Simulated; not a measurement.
Species: the plutonium ion Pu25+. Configuration: [Xe] 4f14 5d1. All-electron calculation, Dirac Kohn-Sham, PBE, spin-unpolarised, spherical densities, point nucleus; open shells fill j = l - 1/2 first. Program: a radial shooting solver on a logarithmic mesh with Libxc functionals.

Normalised radial functions P(r) = r R(r) (large component), r in bohr:

```
   r/bohr * 5p1/2, o 5f5/2 (the largest magnitude, 1.53, reaches the edge; | marks zero, & curves that meet)
 0.002048                             o*
 0.002346                             o*
 0.002688                             o*
 0.003055                             o *
   0.0035                             o *
 0.004009                             o *
 0.004593                             o *
 0.005221                             o  *
 0.005981                             o  *
 0.006853                             o   *
 0.007851                             o   *
 0.008995                             o    *
  0.01022                             o    *
  0.01171                             o     *
  0.01342                             o      *
  0.01537                             o      *
  0.01761                             o       *
  0.02002                             o       *
  0.02293                             o       *
  0.02628                             o       *
   0.0301                             o       *
  0.03449                             o     *
   0.0392                             o    *
  0.04491                             |o*
  0.05145                             *o
  0.05895                         *   | o
  0.06753                      *      | o
  0.07676                    *        |  o
  0.08794                  *          |   o
   0.1007                  *          |     o
   0.1154                    *        |      o
   0.1322                        *    |        o
   0.1503                             *          o
   0.1722                             |     *      o
   0.1973                             |           * o
    0.226                             |             o *
    0.259                             |            o  *
   0.2943                             |         o *
   0.3372                             |   * o
   0.3863                       *     |o
   0.4426             *         o     |
    0.503      *          o           |
   0.5763  *         o                |
   0.6603   *    o                    |
   0.7564      o*                     |
   0.8667       o     *               |
    0.985          o       *          |
    1.128               o       *     |
    1.293                    o     *  |
    1.481                        o   *|
    1.697                           o *
    1.929                            o*
     2.21                             &
    2.532                             &
```

5p1/2: eigenvalue -836.67 eV, 3 radial nodes at r = 0.0506, 0.151, 0.358 bohr, <r> = 0.624 bohr, 90 % of the charge inside 0.877 bohr. 5f5/2 (empty): eigenvalue -511.11 eV, 1 radial node at r = 0.393 bohr, <r> = 0.796 bohr, 90 % of the charge inside 1.15 bohr.

The calculation behind this took 0.24 s on one thread (processor not recorded).
